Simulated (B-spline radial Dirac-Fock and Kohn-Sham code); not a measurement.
## Binding energies of Pa³⁰⁺

System: Pa³⁰⁺, 1s2 2s2 2p6 3s2 3p6 3d10 4s2 4p6 4d10 4f14 5s1; nuclear rms radius 5.6995 fm (A = 231).

The computed values come from a radial atomic solver: multi-electron Dirac-Fock with separately optimised hole states, Breit and Lamb-shift corrections added in first order. No correlation. Energies are counted from the vacuum level. Subshells whose hole state is unreliable or did not converge are left out.

All terms are in eV, carry their sign (relaxation lowers the binding energy) and add up to the binding energy; ⟨r⟩ is the mean radius of the orbital in the initial state.

```csv
subshell,−ε (Koopmans),relaxation,Breit,self-energy,vacuum polarisation,binding energy,⟨r⟩ (bohr)
K,114292.0,-87.28,-461.37,-326.68,80.30,113497.0,0.014
L1,22142.4,-46.76,-57.15,-53.06,12.54,21997.9,0.057
L2,21350.4,-51.99,-94.43,-4.40,1.41,21201.0,0.047
L3,17717.2,-46.35,-51.02,-4.89,-0.37,17614.6,0.057
M1,6271.2,-21.51,-11.63,-12.54,2.94,6228.5,0.149
M2,5912.6,-22.54,-19.41,-1.39,0.37,5869.6,0.140
M3,5066.6,-19.59,-9.92,-1.33,-0.11,5035.7,0.158
M4,4501.9,-22.94,-8.80,0.75,-0.12,4470.8,0.137
M5,4330.2,-21.95,-5.94,0.31,-0.11,4302.5,0.142
N2,2062.1,-5.00,-4.94,-0.35,0.10,2051.9,0.322
N3,1835.8,-3.85,-2.36,-0.34,-0.03,1829.2,0.355
N4,1575.9,-4.16,-1.84,0.19,-0.03,1570.0,0.350
N5,1533.2,-3.80,-1.14,0.08,-0.03,1528.3,0.360
N6,1192.6,-4.52,-0.46,0.16,-0.02,1187.8,0.344
N7,1181.5,-4.33,-0.14,0.12,-0.02,1177.2,0.349
O1,1035.3,-0.44,-1.00,-1.07,0.25,1033.0,0.625
```

For the deepest level, K (1s), the Breit terms make up -0.407 % of the binding energy, QED -0.217 % and orbital relaxation -0.077 %.

Spin-orbit splittings: 2p 3586.3 eV, 3p 834.0 eV, 3d 168.3 eV, 4p 222.7 eV, 4d 41.72 eV, 4f 10.62 eV.

Going to the tabulated ground configuration of the next ion removes an electron from O1 (5s), computed at 1033.0 eV. NIST lists 1060 ± 50 eV as the ionisation energy of this species (theoretical), +26.99 eV from the computed value, within the stated uncertainty.
